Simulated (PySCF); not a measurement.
$^{15}$N chemical shifts

Computed data (PySCF 2.14.0 with density-fitted response routines): coordinates at the GFN2-xTB level, PBE0/pcSseg-1 with gauge-including orbitals. Rapidly exchanging positions averaged, relativity neglected, a single conformation, no solvent model.

Shieldings were converted by a linear fit to measured shifts: $^{15}$N: δ = -148.07 − 0.921σ (rms 6.3 ppm, 71 shifts vs CH3NO2, solution or neat liquid). A few per cent of atoms miss by over 2 rms, more outside the fitted compound classes.

(1) Give the $^{15}$N shifts of `N#C[C@H]1[C@@H]2CC[C@H]1C[C@@H](F)C2`, `N#C[C@@H]1CCC[C@]12C[C@H](F)C2`, `F[C@@H]1C[SiH2]N[Si@@H]1F`.

(2) Order these by $^{15}$N shift, lowest first.
A. F[C@@H]1C[SiH2]N[Si@@H]1F
B. C[C@@H](F)[C@@H](C)c1ccccn1
C. N#C[C@@H]1C[C@H]2CC[C@@H]1[C@@H](F)C2
D. CC[Si@H](Cl)[SiH2][SiH2]NC

Results:

(1) 
| compound | environment | δ (ppm) |
| --- | --- | --- |
| N#C[C@H]1[C@@H]2CC[C@H]1C[C@@H](F)C2 | nitrile nitrogen | -114.1 |
| N#C[C@@H]1CCC[C@]12C[C@H](F)C2 | nitrile nitrogen | -116.5 |
| F[C@@H]1C[SiH2]N[Si@@H]1F | nitrogen bonded to 2 Si, H, in a 5-membered ring | -362.6 |

(2) D (-389.0 ppm, nitrogen bonded to C, Si, H), A (-362.6 ppm, nitrogen bonded to 2 Si, H, in a 5-membered ring), C (-120.2 ppm, nitrile nitrogen), B (-64.0 ppm, pyridine-type ring nitrogen).

Timing: 7 timed runs behind this (PBE0/pcSseg-1 NMR shielding; inputs of 14 to 23 atoms) needed 42 to 82 s of wall time each (median 64 s), on one thread of Arm Neoverse V1 or Arm Neoverse V2 (where recorded). Some hosts were shared, so the times are rough.
